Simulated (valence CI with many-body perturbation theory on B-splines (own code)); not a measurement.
The numbers below are computed, except where a source is named.
**Hyperfine factors and g values of Mt28+**

Level of theory: configuration interaction combined with many-body perturbation theory (CI+MBPT): three valence electrons over a frozen Dirac-Fock core [Xe] 4f14 5d10, a basis of 8 s, 8 p, 9 d, 9 f, 6 g, 3 h, 2 i functions for each j, with the one-electron correlation potential Σ1, the two-electron term Σ2, the three-electron term Σ3, Breit, model QED; selected CI, second order for the rest, scaled by the run's own slope (own B-spline code, finite nucleus).

No measured spectrum was set against this ion. As an estimate, large intervals hold to a few tenths of a per cent, small ones and those within an open d or f shell to about a per cent. Core correlation moves these levels by up to 13000 cm⁻¹, and in measured spectra 5 to 20 % of such shifts remained as error; rates that hang on mixing are uncertain with them. The start configuration was taken from a lighter ion of the sequence.

A/g_I is the dipole constant over the nuclear g factor μ/I (μ in nuclear magnetons, uniformly magnetised nucleus), B/Q the quadrupole constant per barn. Both hold the static response of the core; the bare values leave it out. Large factors of s and p1/2 electrons are usually good to 5 to 10 %; those of open d and f shells near neutrality can be off by tens of per cent, and small factors of p3/2, d and f electrons come from cancelling terms and can be off by a factor of two or in sign, in half-filled shells by more. B is blank for J = 1/2, where it vanishes, and for nearly pure S terms. Energies count from the lowest level.

Levels are named by their leading jj configuration (3d3/2^4 stands for four electrons in 3d with j = 3/2), which in mixed levels can hold well under half, so a name can repeat and another be missing. Letters in brackets count levels of one name in rising energy.

```tsv
Level	E (cm⁻¹)	g	A/g_I (MHz)	A/g_I bare	B/Q (MHz/b)	B/Q bare
(5f5/2^3) J=9/2	0.0	0.806	5650	5040	858	713
(5f5/2^3) J=3/2	24634	0.787	5700	4920	-452	-386
(5f5/2^3) J=5/2	40228	0.791	5830	5040	753	597
(5f5/2^2 6s) J=7/2	47977	0.702	-171000	-162000	5710	4440
(5f5/2^2 5f7/2) J=11/2 [a]	49603	0.978	3460	3850	2260	1570
(5f5/2^2 6s) J=9/2	56932	0.983	169000	162000	5880	4570
(5f5/2^2 6s) J=3/2	63468	0.508	-311000	-296000	-2370	-1810
(5f5/2^2 5f7/2) J=9/2 [a]	63775	1.001	3200	3920	-2120	-1640
(5f5/2^2 6s) J=5/2	70231	1.055	302000	287000	-3490	-2670
(5f5/2^2 5f7/2) J=13/2	71804	1.019	2970	3770	6590	4680
(5f5/2^2 5f7/2) J=5/2 [a]	71963	0.988	3320	3650	-4290	-3240
(5f5/2^2 5f7/2) J=3/2 [a]	72391	1.305	-669	1860	-2140	-1750
(5f5/2^2 5f7/2) J=7/2 [a]	74244	0.997	3260	3910	-4850	-3630
(5f5/2^2 5f7/2) J=7/2 [b]	84091	1.068	2320	3110	2460	1640
(5f5/2^2 5f7/2) J=15/2	84803	1.039	2700	3720	11400	8110
(5f5/2^2 5f7/2) J=5/2 [b]	92506	1.103	1950	3280	4470	3380
(5f5/2^2 5f7/2) J=1/2	92725	0.250	12800	10500		
(5f5/2^2 5f7/2) J=3/2 [b]	92934	1.058	2550	3720	1430	1200
(5f5/2^2 5f7/2) J=11/2 [b]	94384	1.048	2550	3450	4540	3000
(5f5/2^2 5f7/2) J=9/2 [b]	101380	1.097	1960	3150	4620	3140
(5f5/2 5f7/2 6s) J=11/2 [a]	105810	1.124	136000	130000	7520	5450
(5f5/2^2 6s) J=1/2	107770	2.291	1500000	1430000		
(5f5/2 5f7/2 6s) J=9/2 [a]	108840	1.048	-17200	-15400	4760	3330
(5f5/2 5f7/2 6s) J=7/2 [a]	111110	1.172	105000	101000	-768	-820
(5f5/2 5f7/2^2) J=13/2 [a]	111670	1.035	2750	3270	5490	3980
(5f5/2 5f7/2 6s) J=9/2 [b]	118830	1.068	66200	63700	3540	2600
(5f5/2 5f7/2 6s) J=5/2 [a]	119950	1.016	-146000	-138000	-1290	-1150
(5f5/2 6s^2) J=5/2	122280	0.867	3930	4440	6930	5480
(5f5/2 5f7/2 6s) J=7/2 [b]	123470	0.990	-55800	-52300	-41.7	-83.7
(5f5/2 5f7/2^2) J=9/2 [a]	123880	1.074	2280	3340	-3230	-2310
(5f5/2 5f7/2^2) J=7/2 [a]	126600	1.088	2060	2880	-3050	-2270
(5f5/2 5f7/2^2) J=15/2	127320	1.077	2210	3160	9100	6430
(5f5/2 5f7/2^2) J=11/2 [a]	128810	1.087	2060	2900	1340	768
(5f5/2 5f7/2^2) J=3/2 [a]	131050	1.267	-227	1330	-882	-545
(5f5/2 5f7/2 6s) J=13/2	132490	1.159	124000	119000	12500	9070
(5f5/2^2 5f7/2) J=7/2 [c]	135360	1.262	-74.1	2290	8010	5680
(5f5/2 5f7/2 6s) J=3/2 [a]	137580	1.360	10200	11100	2970	2060
(5f5/2 5f7/2 6s) J=5/2 [b]	137590	1.272	261000	249000	-3850	-2990
(5f5/2 5f7/2^2) J=5/2 [a]	139180	1.180	998	2490	-4920	-3660
(5f5/2 5f7/2^2) J=9/2 [b]	140940	1.077	2210	2850	3670	2650
```

The calculation behind this took 2.5 min (wall time) on one thread of Intel Xeon at 2.3 GHz. The host was shared, so the time is rough.
